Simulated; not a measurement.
`[NH2][AlH][CH2]Br` → `[CH2]` (triplet) + `[NH2][AlH][Br]` at 400 K and 1 bar (formal loss of a carbene).

Program: an electronic-structure code. Geometries: PBE0-D4/def2-TZVP. ΔE: electronic, gas phase. CBS: MP2 limit from def2 TZ/QZ plus the TZ coupled-cluster correction, frozen cores. This one scheme is used for every species. Triplets are unrestricted, without spin–orbit coupling. For Br outer-core shells are correlated without core-valence functions, which leaves a few kJ/mol of doubt a bond. Scalar relativity is left out up to krypton. One conformer a species, not always the lowest. Close contacts that the SMILES don't draw, and that count in the energies: Br···Al 2.84 Å in `[NH2][AlH][CH2]Br`.

```json
{"species": "`[NH2][AlH][CH2]Br`", "CCSD(T)/CBS energy (Eh)": "-2911.13923", "H − E (kJ/mol)": "188.2", "S (J/(mol·K))": "379.9"}
{"species": "`[CH2]` (triplet)", "CCSD(T)/CBS energy (Eh)": "-39.09499", "H − E (kJ/mol)": "59.0", "S (J/(mol·K))": "205.7"}
{"species": "`[NH2][AlH][Br]`", "CCSD(T)/CBS energy (Eh)": "-2871.94728", "H − E (kJ/mol)": "112.5", "S (J/(mol·K))": "329.2"}
```

H − E and S are ideal-gas, rigid-rotor, harmonic terms from PBE0-D4/def2-TZVP, for one conformer and one mirror image of each species, with the whole ground term of open shells counted as degenerate. 1 Eh = 2625.50 kJ/mol, R = 8.31446 J/(mol·K).

**Question.** By hand: ΔE, ΔH, ΔS and ΔG.

**Answer.** ΔE = (-39.09499) + (-2871.94728) − (-2911.13923) = 0.09696 Eh = 254.6 kJ/mol. Δ(H − E) = 59.0 + 112.5 − 188.2 = -16.7, so ΔH = 237.9 kJ/mol. ΔS = 205.7 + 329.2 − 379.9 = 155.0 J/(mol·K). ΔG = 237.9 − 400 × (155.0)/1000 = 175.9 kJ/mol.

**Question.** By hand: the equilibrium constant, and the temperature at which ΔG would vanish if ΔH and ΔS stayed fixed.

**Answer.** log₁₀ K = −ΔG/(RT ln 10) = -23.0. ΔG = 0 at ΔH/ΔS = 1535 K.

The number of gas molecules changes by +1, which sets the sign of ΔS. A doubt of 5 kJ/mol in ΔE shifts log₁₀ K by 0.7 here. Other conformers and mirror images would add mixing entropy, several J/(mol·K) or more a flexible species. A triplet takes part, so the spin changes. These are equilibria of isolated gas molecules and say nothing of rates. Largest T1 diagnostic: 0.011 (customary marks: 0.02 for closed shells, 0.045 for open ones).

Wall-clock times of runs on species here (3 to 9 atoms): PBE0-D4/def2-TZVP relaxation (3 runs), 2.4 to 21 s each; PBE0-D4/def2-TZVP vibrational analysis (3 runs), 1.9 to 80 s each. They ran on 2 to 4 threads of AMD EPYC 7R13 (where recorded). Some hosts were shared, so the times are rough. The program was a development build.
